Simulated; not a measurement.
Breaking the B1–Br3 bond in BBr2H (SMILES BrBBr) (multiplicity 1 held, fragments rigid). Energies count from the point at 1.902 Å.
Geometry at that point (charge 0, multiplicity 1):
```csv
atom,x (Å),y (Å),z (Å)
B,-0.6232,-0.3810,-0.4127
H,-1.4997,-0.9168,-0.9933
Br,-0.3283,1.4775,-0.6876
Br,0.4602,-1.3969,0.7750
```

Restricted levels (R-, RO-) in cc, def2 and unpolarised 6-31G sets keep to the state of the molecule at rest. U- levels take the lowest unrestricted solution at each point, which mixes spins at long bonds. Active spaces are followed from a long bond inwards. Levels need not reach the same state.

Frozen-core correlation. Filled d and f shells under p-block atoms count as core.

Run with Gaussian orbitals. Values without a source in brackets are computed.

| level | energy at R = 6.086 Å (eV) |
|---|---|
| R-HF/cc-pVDZ | 7.257 |
| U-HF/cc-pVDZ | 3.341 |
| R-SCS-MP2/cc-pVDZ | 5.107 |
| U-SCS-MP2/cc-pVDZ | 4.426 |
| U-CCSD/cc-pVDZ | 4.293 |
| R-CCSD(T)/cc-pVDZ | 1.464 |
| U-CCSD(T)/cc-pVDZ | 4.378 |
| CASSCF(6,4)/cc-pVDZ | … |
| FIC-MRCISD+Q on CASSCF(6,4)/cc-pVDZ | 4.351 |

The R-CCSD(T) value of 1.464 eV lies far below the U-CCSD(T) and FIC-MRCISD+Q values because coupled cluster on a closed-shell reference breaks down at so long a bond: it is a failure of the method, not the bond's true energy.

### Question
What belongs in the gaps?

### Answer

- CASSCF(6,4)/cc-pVDZ, energy at R = 6.086 Å (eV): 3.812

Doubts at one or more of the structures used: a restricted determinant that unrestricted orbitals would lower (R-HF/cc-pVDZ, R-SCS-MP2/cc-pVDZ, R-CCSD(T)/cc-pVDZ); a spin-contaminated determinant (U-HF/cc-pVDZ, U-SCS-MP2/cc-pVDZ, U-CCSD/cc-pVDZ, U-CCSD(T)/cc-pVDZ); other coupled-cluster roots lie near (R-CCSD(T)/cc-pVDZ); T1 above 0.05 (R-CCSD(T)/cc-pVDZ); active orbitals that take no part (CASSCF(6,4)/cc-pVDZ, FIC-MRCISD+Q on CASSCF(6,4)/cc-pVDZ).
